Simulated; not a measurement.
The numbers below are computed, except where a source is named.
All-electron atom: Po15+ in [Xe] 4f14 5d1. Code: a radial shooting solver on a logarithmic mesh with Libxc functionals. Model: Dirac Kohn-Sham, BLYP, spin-unpolarised, spherical densities, finite nucleus; open shells fill j = l - 1/2 first; Fermi nuclear charge, rms radius 5.5628 fm.

Normalised radial functions P(r) = r R(r) (large component), r in bohr:

```
   r/bohr * 4f5/2, o 5d3/2 (the largest magnitude, 1.59, reaches the edge; | marks zero, & curves that meet)
 0.001351                             &
 0.001773                             &
 0.002327                             &
 0.003055                             &
 0.004009                             &
 0.005221                             &
 0.006853                             &
 0.008995                             &
  0.01181                             &
   0.0155                             &
  0.02034                             *o
   0.0267                             *o
  0.03505                             *  o
    0.046                             |*  o
  0.06038                             | *   o
  0.07925                             |  *    o
    0.104                             |     * o
   0.1365                             |    o     *
   0.1792                            o|                 *
   0.2352                     o       |                       *
   0.3088                 o           |                          *
   0.4021                      o      |                         *
   0.5278                             |   o               *
   0.6927                             |            *  o
   0.9093                             |     *              o
    1.193                             | *             o
    1.567                             *       o
    2.056                             * o
    2.699                             &
```

4f5/2: eigenvalue -466.70 eV, 0 radial nodes, <r> = 0.419 bohr, 90 % of the charge inside 0.658 bohr. 5d3/2: eigenvalue -292.87 eV, 2 radial nodes at r = 0.173, 0.485 bohr, <r> = 0.958 bohr, 90 % of the charge inside 1.37 bohr.

The run behind this took 0.12 s (wall time) on one thread (processor not recorded).
